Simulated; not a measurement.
The gradient vanishes at this geometry of [Al(OH)4]− (point group S4).

```xyz
9

Al     0.0000     0.0028     0.0000
O      1.0553     0.9347     1.1071
H      1.9461     1.0239     0.7369
O     -1.1094    -0.9293     1.0530
H     -0.7385    -1.0306     1.9421
O     -1.0555     0.9345    -1.1071
H     -1.9463     1.0236    -0.7367
O      1.1095    -0.9292    -1.0530
H      0.7387    -1.0307    -1.9422
```
Charge -1, spin multiplicity 1.

Question: Minimum or saddle, according to PBE/def2-TZVPD, restricted?

Answer: Minimum. Harmonic wavenumbers (cm⁻¹): 127, 163, 186, 232, 234, 266, 285, 287, 324, 572, 664, 666, 667, 691, 726, 782, 784, 3764, 3765, 3767, 3767.
